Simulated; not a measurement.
A set of 12 reactions (ligand exchange), with CCSD(T)/CBS values in kJ/mol:

| reaction | ΔE |
| --- | --- |
| `C[Si@H](O)N[Si@@H](O)F` + H–F → `O[Si@@H](F)N[Si@@H](O)F` + CH₄ | -157.1 |
| `C#CB[SiH2]C` + H₂Se → `C#CB[SiH2][SeH]` + CH₄ | -77.4 |
| `[SiH3]O[SiH](Cl)Cl` + H₂S → `S[SiH](Cl)Cl` + `O[SiH3]` | 71.0 |
| `[CH3][AlH][S]C` + `[NH2][AlH2]` → `[CH3][AlH][NH][AlH2]` + CH₃SH | 15.3 |
| `C=C([SiH3])[SiH2][SiH3]` + `OBO` → `OBO[SiH2][SiH3]` + `C=C[SiH3]` | -74.8 |
| `[OH][GeH2][SiH](O)F` + `NCF` → `[OH][GeH2][NH]CF` + `O[SiH2]F` | -25.9 |
| `F[C@H]1C[Si@H]1[SiH3]` + HCl → `F[C@H]1C[Si@@H]1Cl` + SiH₄ | -78.2 |
| `[SiH3]OC[TeH]` + `CN[SiH](O)O` → `CN([SiH3])[SiH](O)O` + `OC[TeH]` | 35.9 |
| `CSCS[SiH3]` + `B1CN1` → `[SiH3]N1BC1` + `CSCS` | -12.1 |
| `C[O][Mg][O][SiH3]` + HCl → `C[O][Mg][Cl]` + `O[SiH3]` | -40.9 |
| `O[SiH2]C[AsH2]` + CH₃OH → `CO[AsH2]` + `C[SiH2]O` | 0.6 |
| `F[CH2][InH][SiH3]` + H–F → `F[CH2][InH][F]` + SiH₄ | -50.6 |

Computed with an electronic-structure code on PBE0-D4/def2-TZVP structures; ΔE is electronic, products minus reactants. CCSD(T)/CBS adds triple-zeta CCSD(T) − MP2 to the extrapolated MP2 energy (def2 sets, frozen cores). This one scheme is used for every species. DFT in def2-TZVPP. B3LYP here is the variant with VWN-RPA as its local correlation; programs differ in this. Elements past krypton have def2 core potentials. For As, Ge, In, Mg, Se, Te outer-core shells are correlated without core-valence functions, which leaves a few kJ/mol of doubt a bond. Scalar relativity is left out up to krypton. One conformer a species, not always the lowest. Close contacts that the SMILES don't draw, and that count in the energies: Se···B 2.28 Å in `C#CB[SiH2][SeH]`.

Give the mean, mean absolute and largest difference (level minus CCSD(T)/CBS, kJ/mol) for: PBE-D4, r2SCAN-D4, B3LYP-D4, ωB97X-V, PBE0, B3LYP, SCS-MP2/def2-TZVPP, CCSD/def2-TZVPP, CCSD(T)/def2-TZVPP, HF/def2-QZVPP, MP2/def2-QZVPP, SCS-MP2/def2-QZVPP, MP2/CBS(def2), CCSD/CBS(def2). (Best estimate.)

The program gave:
```tsv
level	mean	mean absolute	largest
PBE-D4	2.2	10.7	20.8
r2SCAN-D4	-2.1	4.8	8.9
B3LYP-D4	-1.3	4.7	-10.7
ωB97X-V	-1.9	4.3	10.1
PBE0	0.6	6.6	15.8
B3LYP	-3.9	8.8	-15.0
SCS-MP2/def2-TZVPP	-4.0	5.1	-11.5
CCSD/def2-TZVPP	-0.8	4.1	10.9
CCSD(T)/def2-TZVPP	-0.5	2.2	-4.2
HF/def2-QZVPP	-7.3	22.1	54.3
MP2/def2-QZVPP	-2.4	3.2	-15.8
SCS-MP2/def2-QZVPP	-3.8	5.0	-9.9
MP2/CBS(def2)	-2.1	3.9	-17.0
CCSD/CBS(def2)	-0.3	2.7	9.1
```

The largest T1 diagnostic in the set is 0.015, for `F[CH2][InH][F]` (customary mark 0.02).

CCSD(T)/CBS is a level of theory with its own doubt, and the functionals carry their triple-zeta basis error, so these figures describe this set and don't rank the functionals.

Wall times of runs on species here (2 to 15 atoms): PBE-D4/def2-TZVPP single point (43 runs), 0.2 to 5.5 s each on 2 to 4 threads, plus one NVIDIA H100 GPU for 4 of the runs; r2SCAN-D4/def2-TZVPP single point (43 runs), 0.45 to 9 s each on 2 to 4 threads, plus one NVIDIA H100 GPU for 4 of the runs; MP2/def2-QZVPP single point (31 runs), 4.1 to 45 s each on 2 to 4 threads, plus one NVIDIA H100 GPU for 4 of the runs; PBE0-D4/def2-TZVP vibrational analysis (31 runs), 1.2 s to 4.1 min each on 2 to 4 threads. They ran on various AMD EPYC, Arm Neoverse and Intel Xeon processors (where recorded). Some hosts and some GPUs were shared, so the times are rough. The program was a development build.
